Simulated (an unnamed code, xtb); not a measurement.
# Isomers of CH9AlOSi2 in order of energy

10 gas-phase structures of CH9AlOSi2, found in a search over its isomers (lower ones may exist). Each was relaxed with GFN2-xTB; where two conformers were screened, the lower at r2SCAN-D4/def2-SVP is listed:

A. `[AlH2][O][SiH2]C[SiH3]`, a singlet
B. `[CH3][AlH][O][SiH2][SiH3]`, a singlet
C. `C[SiH2][AlH][O][SiH3]`, a singlet
D. `C[Si@H]([AlH2])O[SiH3]`, a singlet
E. `[SiH3][CH2][AlH][O][SiH3]`, a singlet
F. `C[SiH2][SiH2][O][AlH2]`, a singlet
G. `C[Si@H]([SiH3])[O][AlH2]`, a singlet
H. `C[SiH2][O][AlH][SiH3]`, a singlet
I. a singlet given by its coordinates
J. `[CH3][Al]([SiH3])[O][SiH3]`, a singlet

I (Å):

| atom | x (Å) | y (Å) | z (Å) |
| --- | --- | --- | --- |
| C | 2.4295 | 0.4277 | -0.6948 |
| Al | 0.9649 | 1.5529 | 0.2202 |
| O | -0.2254 | 0.1885 | -0.5246 |
| Si | 1.0477 | -0.7079 | -1.2720 |
| Si | -1.8470 | -0.1116 | -0.5133 |
| H | 0.7192 | 1.3870 | 1.7512 |
| H | 0.4423 | 2.8456 | -0.4782 |
| H | 3.1589 | -0.1105 | -0.0835 |
| H | 2.9921 | 0.8359 | -1.5385 |
| H | 0.6447 | -0.7456 | -2.6779 |
| H | 0.8877 | -2.0468 | -0.7041 |
| H | -2.2649 | -0.1347 | -1.9133 |
| H | -2.4129 | 0.9857 | 0.2518 |
| H | -2.0131 | -1.4206 | 0.1128 |

Close contacts (Å): C1–Al2 2.06, C1–Si4 1.88, Al2–O3 1.96, O3–Si4 1.73, O3–Si5 1.65, C1–H8 1.09, C1–H9 1.09, Al2–H6 1.56, Al2–H7 1.56, Si4–H10 1.46, Si4–H11 1.46, Si5–H12 1.46, Si5–H13 1.45, Si5–H14 1.46.

Task: Estimate their order in r2SCAN-D4/def2-SVP energy at these geometries, lowest first.

Result: Calculated order at r2SCAN-D4/def2-SVP: H (0.0), J (0.5), A (0.7), E (1.1), B (4.5), G (4.5), C (4.8), I (5.7), F (7.4), D (29.3) kcal/mol. Less than 1 kcal/mol parts H and J; J and A; A and E; B and G; G and C; C and I, so the order within those pairs means little.

Energies above the lowest of each column, in kcal/mol; the last columns are at B3LYP/6-31G* geometries and were run for some of them only (a dash: not run or not comparable):

| structure | GFN2-xTB | HF/STO-3G | r2SCAN-D4/def2-SVP | B3LYP/6-31G* | CCSD(T)/def2-SVP + ΔMP2/def2-TZVPP |
| --- | --- | --- | --- | --- | --- |
| H | 9.8 | 14.5 | 0.0 | 0.0 | 0.9 |
| J | 15.0 | 13.7 | 0.5 | 0.1 | 0.7 |
| A | 0.0 | 18.4 | 0.7 | 3.6 | – |
| E | 8.8 | 16.2 | 1.1 | 2.6 | 0.0 |
| B | 15.5 | 12.9 | 4.5 | – | – |
| G | 9.0 | 15.0 | 4.5 | – | – |
| C | 10.2 | 18.9 | 4.8 | – | – |
| I | 4.2 | 0.0 | 5.7 | – | – |
| F | 8.5 | 17.6 | 7.4 | – | – |
| D | 25.6 | 54.6 | 29.3 | – | – |

CCSD(T)/def2-SVP + ΔMP2/def2-TZVPP puts E lowest of those it was run on, with H and J within 1 kcal/mol; GFN2-xTB picks A, HF/STO-3G picks I. CCSD(T)/def2-SVP + ΔMP2/def2-TZVPP orders those it was run on as E (0.0), J (0.7), H (0.9) kcal/mol. Less than 1 kcal/mol parts E and J; J and H, so the order within those pairs means little. Flexible structures stand in one conformer each, not always the lowest. Frequencies (B3LYP/6-31G*) were run for E, H, J alone. ΔMP2 is the change of the MP2 energy from the smaller to the larger basis.

Over these structures GFN2-xTB departs from r2SCAN-D4/def2-SVP by 4.9 kcal/mol on average once a common shift is removed. The r2SCAN-D4/def2-SVP energy: about 4.2 s on a shared host (unnamed code, xtb 6.7.1 (Pople sets with spherical d functions)).

Hardware for the timed runs behind this: 2 threads of Intel Xeon at 2.5 GHz (Skylake/Cascade Lake). The machines were shared, and the unnamed code was a development build.
